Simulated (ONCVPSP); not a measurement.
## Before and after: ONCV potential for Th (Z = 90)

| Property | Result |
| --- | --- |
| Element | Th (Z = 90) |
| Generator | ONCVPSP 4.0.1 |
| Type | optimised norm-conserving Vanderbilt (ONCV) |
| Functional | PBE |
| Relativity | scalar-relativistic |
| Frozen core | [Xe] 4f14 5d10 |
| Valence charge | 12 |
| Reference configuration | 6s2 6p6 6d2 7s2 |
| Partial waves | 6s+7s: rc 2.95 bohr, ncon 3, nbas 8, qcut 3.9 1/bohr, 2 projectors; 6p: rc 2.40 bohr, ncon 4, nbas 8, qcut 6.2 1/bohr, 2 projectors, debl 2.9 Ha; 6d: rc 4.00 bohr, ncon 3, nbas 7, qcut 3.5 1/bohr, 2 projectors, debl 2.1 Ha; f scattering state at 0.26 Ha: rc 4.00 bohr, ncon 5, nbas 8, qcut 2.9 1/bohr, 1 projector |
| Local potential | polynomial inside 2.35 bohr (lpopt 2, dvloc0 0 Ha) |
| Core correction | Teter function, fcfact 2, rcfact 1.75 |

In the f channel the program set the typed energies aside and used -0.140 Ha.

Change: all radii but the core radius scaled by about 1.23 (s 3.64, p 2.96, d 4.94, f 4.94 bohr); local potential polynomial inside 2.90 bohr (lpopt 2, dvloc0 0 Ha).

Cutoffs: the cutoffs (Ha) at which the residual kinetic energy of the hardest occupied pseudo-wave falls to 1 and 0.1 mHa per electron; they do not see the model core or the augmentation charge, which bear on the density cutoff. Errors are all-electron minus pseudo energies relative to the spin-unpolarised reference configuration.

Problem. Predict the effect on cutoff, ghosts and configuration errors.

Solution. The potential gets softer (12 Ha and 14 Ha → 9.1 Ha and 12 Ha); the bound ghost in d disappears; of the 4 tests that both files solve, the error grows in 1 and shrinks in 2 by more than 15 % and 0.3 meV (median size 33.7 → 30.7 meV). A larger radius leaves more room for a smooth pseudo-wave, so fewer plane waves are needed.

| quantity | base | changed |
| --- | --- | --- |
| cutoff, loose | 12 Ha | 9.1 Ha |
| cutoff, tight | 14 Ha | 12 Ha |
| loose cutoff by channel | s 3.0 Ha, p 12 Ha, d 3.9 Ha | s 3.4 Ha, p 9.1 Ha, d 3.5 Ha |
| bound ghosts | d | none |
| GHOST(+) flags under 300 eV | none | none |
| error for 6s2 6p6 6d2 7s1, meV [ΔE 6.89 eV] | -9.4 | -7.3 |
| error for 6s2 6p6 6d2 7s0, meV [ΔE 19.07 eV] | -58 | -61 |
| error for 6s2 6p6 6d1 7s0, meV [ΔE 37.89 eV] | -85 | -34 |
| error for 6s2 6p6 6d2 7s1 7p1, meV [ΔE 3.26 eV] | -5.6 | -28 |
| rms error of d²Exc/dni dnj with the model core, mHa | 1.82 | 1.99 |

 A true bound ghost makes a file unfit for plane-wave use even where its test errors are small: the radial tests pick states by their node count and pass the ghost by.

Time and hardware: of two timed runs behind this, the shorter took 6.2 s of wall time and the longer 7.8 s, on one thread (processor not recorded).
